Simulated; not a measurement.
Correlation energies from several functionals, in hartree. Species: Te+ [Kr] 4d10 5s2 5p3; Cm+ [Rn] 5f7 7s2; Sn3+ [Kr] 4d10 5s1; Pb9+ [Xe] 4f14 5d5. Calculated with a radial shooting solver on a logarithmic mesh with Libxc functionals: non-relativistic Kohn-Sham, exchange-only PBE, spin-polarised, spherical densities, point nucleus. Every spin shell is full or empty, so the densities are truly spherical. Functionals are evaluated on that one density, not self-consistently.

functional	Te+	Cm+	Sn3+	Pb9+
PW92	-4.8942	-10.088	-4.6193	-7.9815
VWN5	-4.9160	-10.128	-4.6399	-8.0143
Wigner	-2.6600	-5.0557	-2.5171	-3.9090
AM05	-4.5641	-9.5404	-4.3068	-7.5320
TPSS	-2.7329	-6.0069	-2.5665	-4.6279
revTPSS	-2.7656	-6.0544	-2.5943	-4.6601
SCAN	-2.7291	-6.0808	-2.5523	-4.6394
r2SCAN	-2.7463	-6.0919	-2.5662	-4.6558
Tao-Mo	-2.6396	-5.8933	-2.4802	-4.5288

Run times: 4 timed runs behind this took 0.17 to 0.29 s of wall time each, on one thread (processor not recorded).
